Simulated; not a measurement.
The numbers below are computed, except where a source is named.
He, configuration [He] (the NIST ground configuration). Code: a radial shooting solver on a logarithmic mesh with Libxc functionals. Model: scalar-relativistic Kohn-Sham, PBE, spin-polarised, spherical densities, finite nucleus; Gaussian nuclear charge, rms radius 1.6755 fm.

Radial electron density D(r) = 4 pi r^2 rho(r):

```
   r/bohr * D(r) (the largest magnitude, 1.71, reaches the edge; | marks zero)
  0.05156 |  *
  0.06051 |   *
  0.07101 |     *
  0.08333 |      *
  0.09779 |         *
   0.1148 |           *
   0.1347 |               *
    0.158 |                   *
   0.1855 |                        *
   0.2176 |                             *
   0.2554 |                                  *
   0.2997 |                                        *
   0.3489 |                                             *
   0.4094 |                                                  *
   0.4805 |                                                     *
   0.5638 |                                                      *
   0.6617 |                                                     *
   0.7765 |                                                 *
   0.9112 |                                           *
    1.069 |                                   *
    1.255 |                          *
    1.473 |                  *
    1.728 |           *
    2.028 |      *
     2.38 |   *
    2.793 | *
    3.277 |*
    3.846 *
```

D(r) has 1 maximum, at r = 0.559 bohr.

Timing: the calculation behind this took 0.08 s on one thread (processor not recorded).
